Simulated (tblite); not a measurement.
Compound: C7H12N (doublet state).
SMILES with atom numbers: `[H]/[N:6]=[C:5]1\[CH2:4][C@H:3]([CH2:2][CH3:1])[C:7]1[CH3:8]` (hydrogens: H9, H10, H11 on C1; H12, H13 on C2; H14 on C3; H15, H16 on C4; H17 on N6; H18, H19, H20 on C8)

Structure optimised with GFN2-xTB, isolated species. This method treats the open shell by occupation alone, without spin polarisation.

(1) What internal coordinates does the optimisation give?

## Answers

(1) 
| bond | length (pm) |
| --- | --- |
| C1–C2 | 152.3 |
| C2–C3 | 153.0 |
| C3–C4 | 155.0 |
| C4–C5 | 152.9 |
| C5=N6 | 128.1 |
| C5–C7 | 140.7 |
| C7–C8 | 147.0 |
| C3–C7 | 150.0 |
| C1–H9, C1–H10, C1–H11 | 108.8 |
| C2–H12 | 109.2 |
| C2–H13 | 109.2 |
| C3–H14 | 109.6 |
| C4–H15 | 108.9 |
| C4–H16 | 108.9 |
| N6–H17 | 101.7 |
| C8–H18, C8–H19, C8–H20 | 109.1 |

Bonds in one row agree within 1 pm and their mean is given. A selection of angles:
| angle | degrees |
| --- | --- |
| C2–C1–H9 | 110.7 |
| C2–C1–H10 | 110.5 |
| H9–C1–H10 | 108.3 |
| C1–C2–C3 | 111.7 |
| C1–C2–H12 | 109.6 |
| C1–C2–H13 | 109.9 |
| C3–C2–H12 | 108.8 |
| C3–C2–H13 | 108.9 |
| H12–C2–H13 | 107.9 |
| C2–C3–C4 | 116.4 |
| C2–C3–C7 | 116.1 |
| C2–C3–H14 | 108.7 |
| C4–C3–C7 | 87.8 |
| C4–C3–H14 | 113.4 |
| C7–C3–H14 | 113.5 |
| C3–C4–C5 | 86.9 |
| C3–C4–H15 | 114.6 |
| C3–C4–H16 | 115.4 |
| C5–C4–H15 | 114.1 |
| C5–C4–H16 | 115.0 |
| H15–C4–H16 | 109.5 |
| C4–C5–N6 | 136.7 |
| C4–C5–C7 | 92.0 |
| N6–C5–C7 | 131.3 |
| C5–N6–H17 | 114.1 |
| C5–C7–C8 | 134.2 |
| C3–C7–C5 | 93.4 |
| C3–C7–C8 | 132.4 |
| C7–C8–H18 | 109.8 |
| C7–C8–H20 | 110.7 |
| H18–C8–H19 | 109.0 |
| H19–C8–H20 | 106.9 |

Dihedral angles: C1–C2–C3–C4 74° (synclinal); C2–C3–C4–C5 119° (anticlinal); C3–C4–C5–N6 179° (antiperiplanar); C4–C5–C7–C8 -178° (antiperiplanar); C2–C3–C7–C5 -119° (anticlinal); H17–N6–C5–C4 0° (synperiplanar).

C7 (carbon bonded to 3 C) is planar (angles 134.2°, 132.4° and 93.4°, sum 360.0°, 0.01 Å off the plane of its three neighbours). The 7 C–C bonds span 1.407 Å (C5–C7, drawn single in one of several resonance forms) to 1.550 Å (C3–C4, drawn single), a spread of 0.143 Å. Of the pairs four or more bonds apart, C4···H9 is among the closest relative to their van der Waals radii: 2.93 Å, 101 % of the sum of Bondi's values. N6 (nitrogen bonded to C and H) is bent (angle 114.1°). The 4-membered ring C3–C4–C5–C7 has internal angles of 86.9° to 93.4°; it is planar, 0.00 Å rms from its mean plane, widest ring torsion 1°. C5 (carbon bonded to 2 C and N) is planar (angles 136.7°, 131.3° and 92.0°, sum 360.0°, 0.00 Å off the plane of its three neighbours).

Point group: C1 (no symmetry element, even within 0.4 Å). Its GFN2-xTB frequencies are all real (lowest 61 cm⁻¹). 2 starts were optimised and ended at 0.00 and 0.03 kcal/mol (GFN2-xTB); the lowest of these is shown.

One conformer stands for the species.

These are computed values.

Wall-clock times with 20 atoms in the input: GFN2-xTB harmonic vibrations run, 0.53 s; GFN2-xTB geometry optimisation, 0.71 s. They ran on one thread of Arm Neoverse V2. The times give a sense of scale, and aren't a controlled comparison. The hosts were shared with other jobs.
